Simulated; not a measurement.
A set of 12 reactions (redistribution), with CCSD(T)/CBS values in kJ/mol:

```csv
reaction,ΔE
`[CH3][In]([CH3])[O][SiH3]` + `[CH3][Sn][F]` → `[CH3][In]([CH3])[CH3]` + `[F][Sn][O][SiH3]`,-29.2
`[CH3][Sn]([CH3])([CH3])[F]` + `N#[C][SnH]([C]#N)[C]#N` → `[CH3][SnH]([CH3])[CH3]` + `N#[C][Sn]([F])([C]#N)[C]#N`,54.8
`C=[C]([SiH3])[GaH2]` + `N[Si]1(O)CC1` → `N[Si]1([SiH3])CC1` + `C=[C](O)[GaH2]`,164.2
`CC[SiH](F)S` + `[F][SnH]([F])[I]` → `F[SiH](S)I` + `C[CH2][SnH]([F])[F]`,29.3
`[CH3][InH][S][SiH3]` + `F[SiH](F)S` → `[CH3][InH][SH]` + `F[SiH](F)S[SiH3]`,2.3
`CB[SiH](C)S` + `[CH3][Al]([OH])[F]` → `C[SiH](O)S` + `C[BH][Al]([CH3])[F]`,51.8
`O[SiH2][SiH](O)O` + `C[O][GeH]([OH])[F]` → `CO[SiH](O)[SiH2]O` + `[OH][GeH]([OH])[F]`,4.0
`[CH3][Sn]([OH])([OH])[Cl]` + `C[SiH](C)[GeH3]` → `[CH3][Sn]([CH3])([OH])[OH]` + `C[SiH](Cl)[GeH3]`,9.5
`[CH3][Sn]([OH])([OH])[Cl]` + `[CH3][V](=[O])([OH])[F]` → `[OH][Sn]([OH])([F])[Cl]` + `[CH3][V]([CH3])(=[O])[OH]`,128.2
`[GaH2][GaH][GeH3]` + `OCB[SiH3]` → `[OH][GaH][GeH3]` + `[SiH3]B[CH2][GaH2]`,-164.6
`O[SiH2][GeH2][OH]` + `COBS` → `O[SiH2][GeH3]` + `COB(O)S`,-106.0
`O[SiH2][GeH2][OH]` + `C[CH2][In]([OH])[Cl]` → `[OH][GeH2][SiH](O)O` + `C[CH2][InH][Cl]`,-84.6
```

Gas-phase electronic energies from the program, PBE0-D4/def2-TZVP geometries. CBS: MP2 limit from def2 TZ/QZ plus the TZ coupled-cluster correction, frozen cores. This one scheme is used for every species. DFT in def2-TZVPP. def2 core potentials past Kr. For Ga, Ge, I, In, Sn, V outer-core shells are correlated without core-valence functions, which leaves a few kJ/mol of doubt a bond. Scalar relativity is left out up to krypton. Each species was taken in one conformer, which may not be the lowest. Close contacts that the SMILES don't draw, and that count in the energies: S···B 2.12 Å in `CB[SiH](C)S`.

Q: Give the mean, mean absolute and largest difference (level minus CCSD(T)/CBS, kJ/mol) for: PBE-D4, r2SCAN-D4, PBE0-D4, ωB97M-V, B2PLYP, PBE, r2SCAN, HF/def2-TZVPP, MP2/def2-TZVPP, SCS-MP2/def2-TZVPP, CCSD/def2-TZVPP, HF/def2-QZVPP, MP2/def2-QZVPP, HF/CBS(def2). (Best estimate.)

A: the program gave:
| level | mean | mean absolute | largest |
| --- | --- | --- | --- |
| PBE-D4 | 0.7 | 8.6 | -39.7 |
| r2SCAN-D4 | 0.4 | 6.0 | -18.5 |
| PBE0-D4 | 0.1 | 7.1 | -25.6 |
| ωB97M-V | -0.6 | 3.9 | -12.7 |
| B2PLYP | 0.8 | 3.4 | 8.6 |
| PBE | 1.1 | 9.0 | -41.0 |
| r2SCAN | 0.5 | 6.0 | -18.5 |
| HF/def2-TZVPP | 0.4 | 14.1 | -60.5 |
| MP2/def2-TZVPP | -0.7 | 5.7 | -18.5 |
| SCS-MP2/def2-TZVPP | -0.2 | 3.1 | 9.8 |
| CCSD/def2-TZVPP | -0.8 | 2.7 | -8.4 |
| HF/def2-QZVPP | 0.2 | 14.6 | -61.6 |
| MP2/def2-QZVPP | -0.4 | 4.8 | -18.4 |
| HF/CBS(def2) | 0.2 | 14.6 | -61.7 |

The largest T1 diagnostic in the set is 0.031, for `[CH3][V](=[O])([OH])[F]` (customary mark 0.02).

CCSD(T)/CBS is a level of theory with its own doubt, and the functionals carry their triple-zeta basis error, so these figures describe this set and don't rank the functionals.

Wall times of runs on species here (5 to 14 atoms): PBE-D4/def2-TZVPP single point (46 runs), 0.9 to 12 s each on 2 to 4 threads, plus one NVIDIA H100 GPU for 3 of the runs; B97M-V/def2-TZVPP single point (40 runs), 2.9 to 17 s each on 2 to 4 threads, plus one NVIDIA H100 GPU for one of the runs; CCSD(T)/def2-QZVPP single point (3 runs), 6.5 to 25 s each on one NVIDIA H100 GPU, with 2 threads; PBE0-D4/def2-TZVP vibrational analysis (39 runs), 45 s to 6 min each on 2 to 4 threads, plus one NVIDIA H100 GPU for one of the runs. They ran on various AMD EPYC, Arm Neoverse and Intel Xeon processors (where recorded). Some hosts and some GPUs were shared, so the times are rough. The program was a development build.
